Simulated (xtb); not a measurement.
xtb input (GFN1-xTB):

```bash
xtb mol.xyz --gfn 1 --sp --chrg 0 --uhf 1
```
mol.xyz:
```
3

N     -0.00019178     0.02806202    -0.31964963
O      1.09765687    -0.02347822     0.13820486
O     -1.09748907    -0.00107604     0.14148857
```

End of the output:

```
         :::::::::::::::::::::::::::::::::::::::::::::::::::::
         ::                     SUMMARY                     ::
         :::::::::::::::::::::::::::::::::::::::::::::::::::::
         :: total energy             -12.409789687277 Eh    ::
         :: gradient norm              0.036685740920 Eh/a0 ::
         :: HOMO-LUMO gap              2.032696158555 eV    ::
         ::.................................................::
         :: SCC energy               -12.456805565655 Eh    ::
         :: -> electrostatic           0.046713565239 Eh    ::
         :: repulsion energy           0.047349405082 Eh    ::
         :: dispersion energy         -0.000333526703 Eh    ::
         :: halogen bond corr.         0.000000000000 Eh    ::
         :: add. restraining           0.000000000000 Eh    ::
         :: total charge               0.000000000000 e     ::
         :::::::::::::::::::::::::::::::::::::::::::::::::::::

           -------------------------------------------------
          |                Property Printout                |
           -------------------------------------------------

    * Orbital Energies and Occupations

         #    Occupation            Energy/Eh            Energy/eV
      -------------------------------------------------------------
         1        2.0000           -0.9611760             -26.1549
         2        2.0000           -0.8922263             -24.2787
         3        2.0000           -0.7600409             -20.6818
         4        2.0000           -0.7187920             -19.5593
         5        2.0000           -0.7089633             -19.2919
         6        2.0000           -0.6890758             -18.7507
         7        2.0000           -0.5962008             -16.2235
         8        2.0000           -0.5834137             -15.8755
         9        1.0000           -0.4403951             -11.9838 (HOMO)
        10                         -0.3656948              -9.9511 (LUMO)
        11                          0.2862710               7.7898
        12                          0.5349219              14.5560
      -------------------------------------------------------------
                  HL-Gap            0.0747002 Eh            2.0327 eV
             Fermi-level           -0.4574747 Eh          -12.4485 eV

  Mulliken/CM5 charges         n(s)   n(p)   n(d)
     1N     0.65795  0.55530   1.347  2.995  0.000
     2O    -0.32897 -0.27765   1.736  4.593  0.000
     3O    -0.32897 -0.27765   1.736  4.593  0.000

Wiberg/Mayer (AO) data.
largest (>0.10) Wiberg bond orders for each atom

 ---------------------------------------------------------------------------
     #   Z sym  total        # sym  WBO       # sym  WBO       # sym  WBO
 ---------------------------------------------------------------------------
Note: The following floating-point exceptions are signalling: IEEE_DENORMAL
normal termination of xtb
     1   7 N    3.405 --     2 O    1.703     3 O    1.703
     2   8 O    2.039 --     1 N    1.703     3 O    0.336
     3   8 O    2.039 --     1 N    1.703     2 O    0.336
 ---------------------------------------------------------------------------

Topologies differ in total number of bonds
Writing topology from bond orders to xtbtopo.mol

 dipole moment from electron density (au)
     X       Y       Z
  -0.0003   0.0504  -0.5739  total (Debye):    1.464

           -------------------------------------------------
          | TOTAL ENERGY              -12.409789687277 Eh   |
          | GRADIENT NORM               0.036685740920 Eh/α |
          | HOMO-LUMO GAP               2.032696158555 eV   |
           -------------------------------------------------

------------------------------------------------------------------------
------------------------------------------------------------------------
 total:
 SCF:
```
